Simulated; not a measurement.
Results of a calculation; reference values are marked as such.
Task: The mean radii <r> (bohr) of the occupied orbitals of an atom or ion are listed with their occupations. Level of theory: scalar-relativistic Kohn-Sham, r2SCAN, spin-polarised, spherical densities, finite nucleus; meta-GGA in the generalised Kohn-Sham scheme; Fermi nuclear charge, rms radius of each element as measured or else 0.836 A^(1/3) + 0.57 fm (a radial shooting solver on a logarithmic mesh with Libxc functionals).

| orbital | occ. | <r> |
|---|---|---|
| 1s down | 1 | 0.01181 |
| 1s up | 1 | 0.01181 |
| 2s up | 1 | 0.04949 |
| 2s down | 1 | 0.04949 |
| 2p up | 3 | 0.04751 |
| 2p down | 3 | 0.04751 |
| 3s up | 1 | 0.1280 |
| 3s down | 1 | 0.1280 |
| 3p up | 3 | 0.1345 |
| 3p down | 3 | 0.1345 |
| 3d up | 5 | 0.1232 |
| 3d down | 5 | 0.1231 |
| 4s up | 1 | 0.2746 |
| 4s down | 1 | 0.2747 |
| 4p up | 3 | 0.2999 |
| 4p down | 3 | 0.2999 |
| 4d up | 5 | 0.3100 |
| 4d down | 5 | 0.3100 |
| 4f up | 7 | 0.2996 |
| 4f down | 7 | 0.2996 |
| 5s up | 1 | 0.5582 |
| 5s down | 1 | 0.5576 |
| 5p up | 3 | 0.6331 |
| 5p down | 3 | 0.6324 |
| 5d up | 5 | 0.7288 |
| 5d down | 5 | 0.7284 |
| 6s up | 1 | 1.217 |
| 6s down | 1 | 1.223 |
| 6p up | 3 | 1.517 |
| 6p down | 3 | 1.527 |
| 5f up | 7 | 1.025 |
| 5f down | 5 | 1.035 |

Name the element and its charge. Open shells, if any, are filled with parallel spins first.

Result: Z = 101, mendelevium, charge +3: Md3+ in [Rn] 5f12. The 1s radius gives Z: for a bare nucleus <r> = (2 gamma + 1)/(2Z) with gamma = sqrt(1 - (Z/c)^2), 0.01164 bohr for Z = 101, and screening makes it slightly larger (0.01181 here). The occupations add up to 98, and the charge is Z minus that.

Run time: the calculation behind this needed 0.25 s (wall time) on one thread (processor not recorded).
